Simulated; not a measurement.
V(CH2)F3 (CH₂F₃V). Charge 0, multiplicity 3. Geometry r2SCAN-D4/def2-SVP, that of the neutral singlet; atoms count from 1.

```xyz
7

V     0.496    0.471   -0.183
C    -0.694   -0.689    0.417
H    -1.711   -0.364    0.685
H    -0.467   -1.765    0.445
F     2.031   -0.219    0.076
F     0.070    1.991    0.460
F     0.275    0.575   -1.899
```

At PBE0-D4/def2-TZVP a singlet of charge 0 lies 0.80 eV below the triplet at the same geometry. That singlet is doubtful there (restricted singlet, unstable towards broken spin symmetry at other levels and untested here).

Estimate the Mulliken populations from the PBE0/def2-TZVP orbitals of the program.


```json
{"atom": "V1", "charge (e)": "1.52", "spin (α − β)": "1.14", "d electrons": "3.09"}
{"atom": "C2", "charge (e)": "-0.49", "spin (α − β)": "0.79", "d electrons": "–"}
{"atom": "H3", "charge (e)": "0.17", "spin (α − β)": "-0.01", "d electrons": "–"}
{"atom": "H4", "charge (e)": "0.17", "spin (α − β)": "-0.01", "d electrons": "–"}
{"atom": "F5", "charge (e)": "-0.46", "spin (α − β)": "0.02", "d electrons": "–"}
{"atom": "F6", "charge (e)": "-0.46", "spin (α − β)": "0.02", "d electrons": "–"}
{"atom": "F7", "charge (e)": "-0.45", "spin (α − β)": "0.04", "d electrons": "–"}
```
Mulliken values and Mayer orders depend strongly on the basis.

Where does the spin sit?

Summed by element: V 1.14, C 0.79, H -0.02, F 0.08, of 2 unpaired in all. Largest on single atoms: V1 1.14, C2 0.79, F7 0.04.

And the Mayer bond orders between bonded heavy atoms (over 0.3)?

V1–C2 1.20 (1.77 Å); V1–F5 0.90 (1.70 Å); V1–F6 0.90 (1.70 Å); V1–F7 0.90 (1.73 Å).
